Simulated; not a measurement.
Calculated with an electronic-structure code (gas phase, PBE0-D4/def2-TZVP geometries, no zero-point term in ΔE). CBS: MP2 limit from def2 TZ/QZ plus the TZ coupled-cluster correction, frozen cores. Functionals use def2-TZVPP. def2 core potentials past Kr. For Br, Ga, Y outer-core shells are correlated without core-valence functions, which leaves a few kJ/mol of doubt a bond. Scalar relativity is left out up to krypton. Each species was taken in one conformer, which may not be the lowest.

`[OH][Ga]([Br])[O][SiH3]` + `C[N](C)[Y]([OH])[OH]` → `C[N](C)[Y]([OH])[O][SiH3]` + `[OH][Ga]([OH])[Br]`  (ligand exchange at the Si–O bond)

| level | ΔE (kJ/mol) | difference from CCSD(T)/CBS |
| --- | --- | --- |
| r2SCAN-D4 | -17.7 | -2.0 |
| B97M-V | -18.7 | -3.0 |
| PBE0-D4 | -16.5 | -0.8 |
| r2SCAN0-D4 | -16.4 | -0.7 |
| ωB97X-V | -14.6 | 1.1 |
| PBE-QIDH | -16.6 | -0.9 |
| CAM-B3LYP | -15.0 | 0.7 |
| CCSD/def2-SVP | -13.6 | 2.1 |
| CCSD/def2-TZVPP | -15.6 | 0.1 |
| MP2/CBS(def2) | -14.8 | 0.9 |
| CCSD(T)/CBS | -15.7 | 0 |

Largest T1 diagnostic among the species: 0.014.

From BLYP to BHLYP (50 % exact exchange), in def2-TZVPP and without D4, ΔE moves by +3.0 kJ/mol. Leaving LDA and LC-ωPBE aside and taking each functional with its dispersion term where it has one, the values, not all of them listed here, spread over 6.3 kJ/mol, from B97M-V to BHLYP-D4.

CCSD(T)/CBS has its own doubt, a few kJ/mol and more with outer-core shells, so smaller differences from it don't rank the levels.

Wall-clock times of runs on species here (6 to 17 atoms): CCSD(T)/def2-SVP single point (4 runs), 1.6 to 4.3 s each on 2 to 4 threads, plus one NVIDIA H100 GPU for 3 of the runs; PBE0-D4/def2-TZVP vibrational analysis (3 runs), 27 to 77 s each on 2 to 4 threads, plus one NVIDIA H100 GPU for 2 of the runs. They ran on AMD EPYC 7R13 or AMD EPYC 9R45. The hosts and some GPUs were shared, and the program was a development build.
